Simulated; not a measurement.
Trial structure: C2H5N (intended: SMILES C=CN), H5 moved onto N3.

```xyz
8

C      1.5379     0.2486     0.1254
C      0.4183    -0.3972     0.4360
N     -0.8547     0.0933     0.0152
H      1.5106     1.1624    -0.4544
H     -0.4219    -0.3377    -0.8633
H      0.4715    -1.3093     1.0170
H     -0.9409     0.9701    -0.5463
H     -1.7208    -0.4302     0.2706
```
Charge 0, spin multiplicity 1.

Problem. Does this structure survive relaxation with PBE-D3(BJ)/def2-TZVP, restricted, and what comes out?

Solution. After 31 energy evaluations the energy has fallen by 329.9 kJ/mol and it ends as a complex of C2H2 + H3N (closest contact N3···H6 2.2 Å), SMILES C#C.N. Against the start: No longer counted as bonds: C2–N3 (1.43 → 3.26 Å). The end point (C3v): minimum of the loosely bound pieces.

Final geometry:
```xyz
8

C      2.5800     0.4975     0.5546
C      1.4173     0.2732     0.3048
N     -1.7168    -0.3307    -0.3689
H      3.6089     0.6953     0.7759
H     -1.8268    -1.1006    -1.0325
H      0.3739     0.0726     0.0803
H     -2.1873     0.4786    -0.7796
H     -2.2492    -0.5859     0.4657
```

Another start of this set ends 163.8 kJ/mol lower at this level ([H]/N=C/C; Cs). Distances between the pieces and their soft modes are only loosely converged. Bonds are judged by distance (1.2 times the sum of covalent radii, 1.32 for bridging hydrogen, 1.5 where pieces are held stiffly; atoms across a flat four-ring of two O, N, S or halogen bridges, and doubly bridged s-block atoms, are not joined).
